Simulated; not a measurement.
Reaction (formal exchange of groups at a B–N bond): `O/C=N/BF` + `[SiH3]S` → `FB[SiH2]S` + `N=CO`

Computed with an electronic-structure code on PBE0-D4/def2-TZVP structures; ΔE is electronic, products minus reactants. CCSD(T)/CBS adds triple-zeta CCSD(T) − MP2 to the extrapolated MP2 energy (def2 sets, frozen cores). This one scheme is used for every species. Functionals use def2-TZVPP. B3LYP here is the variant with VWN-RPA as its local correlation; programs differ in this. HSE06 is defined as in plane-wave codes. One conformer a species, not always the lowest.

**Question.** Is it downhill or uphill in electronic energy at CCSD(T)/CBS, and by how much? (An estimate is asked.)

**Answer.** The program gave: Uphill: ΔE = +1.21 eV.

**Question.** What do these levels give: LDA (SPW92), BLYP-D4, r2SCAN-D4, r2SCANh-D4, HSE06-D4, ωB97M-V, BLYP, B3LYP, r2SCAN0, HSE06, HF/def2-SVP, CCSD(T)/def2-TZVPP? (An estimate is asked.)

**Answer.** The program gave: LDA (SPW92) 1.35, BLYP-D4 1.28, r2SCAN-D4 1.29, r2SCANh-D4 1.30, HSE06-D4 1.24, ωB97M-V 1.29, BLYP 1.31, B3LYP 1.33, r2SCAN0 1.31, HSE06 1.25, HF/def2-SVP 1.48, CCSD(T)/def2-TZVPP 1.23 eV.

**Question.** What do rigid-rotor, harmonic-oscillator terms from PBE0-D4/def2-TZVP frequencies (298.15 K, 1 bar) make of the CCSD(T)/CBS value? (An estimate is asked.)

**Answer.** The program gave: ΔZPE = +0.05 eV, ΔH = +1.27 eV, ΔS = 6 J/(mol·K), ΔG = +1.25 eV. Modes under 50 cm⁻¹ make the entropy rough.

Largest T1 diagnostic among the species: 0.015.

From BLYP to BHLYP (50 % exact exchange), in def2-TZVPP and without D4, ΔE moves by +0.05 eV. Leaving LDA and LC-ωPBE aside and taking each functional with its dispersion term where it has one, the values, not all of them listed here, spread over 0.16 eV, from revPBE-D4 to CAM-B3LYP-D4. LDA lies +0.13 eV from PBE without D4. At CCSD(T), def2-SVP lies +0.18 eV from the extrapolated value and def2-TZVPP +0.01 eV.

Wall times of runs on species here (6 to 8 atoms): BLYP-D4/def2-TZVPP single point (4 runs), 0.75 to 2.7 s each; CCSD(T)/def2-SVP single point (4 runs), 0.45 to 3.3 s each; CAM-B3LYP-D4/def2-TZVPP single point (4 runs), 1 to 4.4 s each; r2SCAN-D4/def2-TZVPP single point (4 runs), 1.8 to 7 s each; wB97M-V/def2-TZVPP single point (4 runs), 3.4 to 15 s each; PBE0-D4/def2-TZVP vibrational analysis (4 runs), 23 s to 1.9 min each. They ran on 2 threads of Arm Neoverse V1 or Arm Neoverse V2 (where recorded). Some hosts were shared, and the program was a development build.
